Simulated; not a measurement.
Isomers of C₄H₄MnO₁₀⁻ (quintet), relaxed with PBE-D4/def2-SVP; total energies from the program at ωB97M-V/def2-TZVP.

```
isomer                                                                                                        description  energy (Eh)
     A                                                                                trans-[Mn(H2O)2(ox)2]- (C4H4MnO10⁻)  -2058.47985
     B  point group not assigned; 8 × C–O 1.22 to 1.33 Å; 5 × Mn–O 1.89 to 2.22 Å; 2 × C–C 1.57 Å; 4 × H–O 0.98 to 1.03 Å  -2058.49175
```

Single mean-field runs in def2-TZVP are fitted with def2-universal-jkfit.

**Question.** Work out the relative energies (1 Eh = 2625.5 kJ/mol) and the Boltzmann populations at 1200 K from electronic energies alone (R = 8.314 J/mol/K).

**Answer.** ΔE: A 31.2, B 0.0 kJ/mol. RT = 9.98 kJ/mol. Factors exp(−ΔE/RT): A 0.0439, B 1; sum 1.044. Populations: A 4.2 %, B 95.8 %. Zero-point energy, vibrational entropy and symmetry numbers are left out and can shift these; an error of 4 kJ/mol changes a ratio by a factor of 1.5. Over the other density-functional and correlated levels in def2 sets, the gap between B and A ranges from 29 to 46 kJ/mol.

Of two timed runs behind this (wB97M-V/def2-TZVP single point; inputs of 19 atoms), the shorter needed 7 s of wall time and the longer 9.5 s, on one NVIDIA H100 GPU, with 2 threads of AMD EPYC 7R13. The hosts and some GPUs were shared with other jobs. The program was a development build.
